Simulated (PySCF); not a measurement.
# Configurations of AcN

Unrestricted PBE0; PySCF, spin-free X2C with a Gaussian nucleus, basis sets Ac ANO-RCC-VDZP, N ANO-RCC-VDZP. The search starts from ions with several 5f fillings and holds each by maximum overlap.

The lowest solution of each spin and filling, followed along the bond (rough minima from three points):

| 2Ms+1 | 5f population | ⟨S²⟩ at the start | R at minimum (Å) | Te (eV) |
| --- | --- | --- | --- | --- |
| 3 | 0.17 | 2.01 | 2.02 | 0.00 |
| 1 | 0.17 | 0.99 | 2.02 | 0.03 |

Solutions at the starting distance of 2.162 Å, counted from the lowest; the search is not exhaustive:

| 2Ms+1 | 5f population | E (eV) | ⟨S²⟩ | ⟨Lz²⟩ | μ (D) |
| --- | --- | --- | --- | --- | --- |
| 1 | 0.17 | 0.00 | 0.99 | 0.0 | -5.32 |
| 3 | 0.17 | 0.04 | 2.01 | 0.0 | -6.08 |
| 3 | 0.15 | 0.32 | 2.00 | 1.1 | -5.63 |
| 1 | 0.15 | 0.33 | 1.03 | 1.0 | -5.50 |
| 1 | 0.16 | 0.43 | 0.00 | 0.0 | -6.74 |
| 1 | 0.16 | 1.36 | 1.04 | 4.0 | -7.94 |
| 3 | 0.17 | 1.38 | 2.01 | 4.0 | -8.02 |
| 1 | 0.15 | 1.60 | 1.05 | 5.0 | -6.44 |
| 5 | 0.13 | 1.88 | 6.01 | 5.0 | -3.16 |
| 5 | 0.16 | 2.42 | 6.01 | 2.0 | 0.02 |

Partly filled real f orbitals mix terms, so no term symbols are given. A positive dipole means Ac(−)N(+).

Spin–orbit coupling is left out, which matters for elements this heavy, above all for dissociation energies. Counting both spins, an empty level lies below a filled one in some of these solutions, because spin and occupation are held. The state is the lowest single determinant that the PBE0 search found; with open d or f shells the true ground state can be another one.

A run of the PySCF calculation behind this (2 atoms in its input) took 6.7 min of wall time on 2 threads of Arm Neoverse V1. The host was shared, so the time is rough.
